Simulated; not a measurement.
Values are calculated unless marked as measured or tabulated.
All-electron atom: Os3+ in [Xe] 4f14 5d5. Code: a radial shooting solver on a logarithmic mesh with Libxc functionals. Model: Dirac Kohn-Sham, PBE, spin-unpolarised, spherical densities, point nucleus; open shells fill j = l - 1/2 first.

Normalised radial functions P(r) = r R(r) (large component), r in bohr:

r	5p1/2	4f7/2	5d3/2
0.003189	0.0273	0.0000	0.0002
0.004253	0.0388	0.0000	0.0004
0.005672	0.0555	0.0000	0.0009
0.007505	0.0784	0.0000	0.0018
0.01001	0.1109	0.0001	0.0037
0.01335	0.1532	0.0003	0.0075
0.01781	0.2035	0.0008	0.0149
0.02375	0.2533	0.0022	0.0290
0.03143	0.2831	0.0058	0.0532
0.04191	0.2639	0.0153	0.0938
0.0559	0.1592	0.0381	0.1525
0.07456	-0.0423	0.0891	0.2210
0.09945	-0.2810	0.1920	0.2701
0.1316	-0.4032	0.3689	0.2492
0.1755	-0.2481	0.6425	0.1081
0.2341	0.1832	0.9736	-0.1404
0.3122	0.5622	1.2580	-0.3666
0.4164	0.4584	1.3623	-0.3798
0.5554	-0.1721	1.2251	-0.0963
0.7348	-0.8497	0.9236	0.3453
0.9801	-1.1213	0.5703	0.7351
1.307	-0.8860	0.2830	0.8772
1.743	-0.4599	0.1082	0.7532
2.325	-0.1535	0.0298	0.4844
3.077	-0.0319	0.0056	0.2319
4.104	-0.0033	0.0006	0.0723
5.473	-0.0001	0.0000	0.0128

5p1/2: eigenvalue -89.801 eV, 3 radial nodes at r = 0.0708, 0.210, 0.520 bohr, <r> = 1.09 bohr, 90 % of the charge inside 1.59 bohr. 4f7/2: eigenvalue -80.915 eV, 0 radial nodes, <r> = 0.560 bohr, 90 % of the charge inside 0.915 bohr. 5d3/2: eigenvalue -35.454 eV, 2 radial nodes at r = 0.201, 0.593 bohr, <r> = 1.59 bohr, 90 % of the charge inside 2.41 bohr.

The calculation behind this took 0.21 s of wall time on one thread (processor not recorded).
